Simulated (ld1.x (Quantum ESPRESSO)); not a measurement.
**PBEsol PAW dataset for fluorine, scalar-relativistic all-electron reference.**

```json
{
  "Element": "fluorine",
  "Generator": "ld1.x (Quantum ESPRESSO) 7.5",
  "Type": "PAW",
  "Functional": "PBEsol",
  "Relativity": "scalar-relativistic",
  "Frozen core": "[He]",
  "Valence charge": "7",
  "Reference configuration": "2s2 2p5",
  "Partial waves": "2s (bound): rcut 0.70, rcutus 0.85 bohr; 2s channel at -1.5 Ry: rcut 0.70, rcutus 0.85 bohr; 2p (bound): rcut 1.65, rcutus 1.90 bohr; 2p channel at -0.2 Ry: rcut 1.65, rcutus 1.90 bohr; 3d channel at -0.1 Ry: rcut 1.20, rcutus 1.60 bohr; 3d channel at 0.55 Ry: rcut 1.20, rcutus 1.60 bohr",
  "Local potential": "all-electron potential smoothed inside 1.10 bohr (lloc = -1)",
  "Core correction": "a·sin(br)/r model core inside 0.80 bohr",
  "Augmentation charge": "BESSEL, radius 0.55 bohr"
}
```

(1) Estimate the cutoffs (Ry, on a coarse ladder) from which the occupation-weighted sum of valence levels, in a spherical-Bessel basis at the reference potential, stays within 10 and 1 mRy of its value at 400 Ry.

(2) What does a ghost test show?

(3) Is the overlap operator S = 1 + Σ q|β⟩⟨β| positive definite (Bessel basis up to 400 Ry)?

(4) Which valence shell sets the plane-wave cutoff?

Results:

(1) 25 Ry and 40 Ry.

(2) No extra level below or beside the all-electron valence levels (s, p, d, f tested).

(3) Yes: its lowest eigenvalue is 0.42 (d channel).

(4) 2s: its level needs 30 Ry to come within 1 mRy, against 21 Ry for 2p.

Its largest configuration-test error is +1262 meV (2s2 2p2), which is poor. Test run stopped at test 5 of 7 (negative rho).

The calculation behind this took 0.96 s of wall time on one thread (processor not recorded).
